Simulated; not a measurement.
Co2+, 25 electrons, occupied as [Ne] 3s1 3p6 3d7 4f1 (not the ground configuration).

Method: scalar-relativistic Kohn-Sham, RPBE, spin-unpolarised, spherical densities, finite nucleus; Fermi nuclear charge, rms radius 3.7875 fm; computed with a radial shooting solver on a logarithmic mesh with Libxc functionals.

Energy parts (hartree):
part                       energy
total                 -1387.85295
kinetic                1405.77868
electron-nucleus      -3294.89230
Hartree                 559.62266
exchange-correlation    -58.36199

Orbitals (lengths in bohr, moments of r in powers of bohr):
| orbital | occ. | eigenvalue (hartree) | <r^2> | <1/r> |
|---|---|---|---|---|
| 1s | 2 | -280.5212 | 0.004244 | 27.04 |
| 2s | 2 | -34.37613 | 0.07693 | 5.819 |
| 2p | 6 | -29.63331 | 0.06206 | 5.709 |
| 3s | 1 | -5.03122 | 0.6771 | 1.848 |
| 3p | 6 | -3.66836 | 0.7566 | 1.711 |
| 3d | 7 | -1.50522 | 1.095 | 1.394 |
| 4s | 0 | -1.01539 | 5.600 | 0.5923 |
| 4p | 0 | -0.74553 | 7.719 | 0.5016 |
| 4d | 0 | -0.40915 | 17.34 | 0.3357 |
| 4f | 1 | -0.23004 | 37.64 | 0.1948 |

The highest occupied level is 4f at -6.260 eV. The configuration is held as typed, so some empty levels lie below it. Summed over all electrons, <r^2> = 51.06 bohr^2, which gives a Langevin (diamagnetic) susceptibility term of -40.4 x 10^-6 cm^3/mol. The electron density at the nucleus is 1.728e+04 e/bohr^3 (large components only).

The calculation behind this took 0.1 s of wall time on one thread (processor not recorded).
